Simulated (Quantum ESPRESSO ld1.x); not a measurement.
Species: the mendelevium ion Md3+. Configuration: [Xe] 4f14 5d10 5f(up 6, down 6) 6p6 6s(up 1, down 1) (spins set by hand, not the high-spin state).

Calculated with ld1.x of Quantum ESPRESSO 7.5: scalar-relativistic Kohn-Sham, LDA (Slater exchange, Perdew-Wang correlation), spin-polarised, spherical densities, point nucleus.

Energy parts (eV):
total: -969678.6
kinetic: 1198744.4
electron-nucleus: -2506605.9
Hartree: 352972.9
exchange-correlation: -14789.9

Orbitals (lengths in bohr, moments of r in powers of bohr; r(max) is where P^2 peaks; r(90%) holds 90 % of the orbital's charge):
| orbital | occ. | eigenvalue (eV) | <r^2> | r(90%) | r(max) | <r> |
|---|---|---|---|---|---|---|
| 1s | 2 | -146617.327 | 0.0001978 | 0.0221 | 0.006747 | 0.01177 |
| 2s | 2 | -28472.349 | 0.002920 | 0.0776 | 0.04145 | 0.04941 |
| 2p | 6 | -22721.473 | 0.002776 | 0.0780 | 0.03661 | 0.04752 |
| 3s | 2 | -7416.473 | 0.01878 | 0.188 | 0.1183 | 0.1279 |
| 3p | 6 | -5856.007 | 0.02107 | 0.202 | 0.1237 | 0.1347 |
| 3d | 10 | -4707.596 | 0.01771 | 0.190 | 0.1016 | 0.1231 |
| 4s | 2 | -2008.582 | 0.08503 | 0.392 | 0.2623 | 0.2745 |
| 4p | 6 | -1501.764 | 0.1025 | 0.433 | 0.2856 | 0.3005 |
| 4d | 10 | -1064.489 | 0.1107 | 0.458 | 0.2880 | 0.3104 |
| 4f | 14 | -624.763 | 0.1041 | 0.459 | 0.2456 | 0.2996 |
| 5s | 2 | -487.325 | 0.3439 | 0.781 | 0.5320 | 0.5546 |
| 5p | 6 | -323.798 | 0.4476 | 0.897 | 0.5979 | 0.6314 |
| 5d | 10 | -172.990 | 0.6018 | 1.06 | 0.6657 | 0.7280 |
| 6s | 2 | -92.391 | 1.641 | 1.72 | 1.110 | 1.212 |
| 6p | 6 | -54.212 | 2.618 | 2.20 | 1.354 | 1.527 |
| 5f | 12 | -36.046 | 1.291 | 1.64 | 0.8001 | 1.033 |

The highest occupied level is 5f at -36.046 eV. The density falls to 0.001 e/bohr^3 at r = 3.27 bohr. Summed over all electrons, <r^2> = 47.59 bohr^2, which gives a Langevin (diamagnetic) susceptibility term of -37.7 x 10^-6 cm^3/mol.

The calculation behind this took 2.3 s of wall time on one thread (processor not recorded).
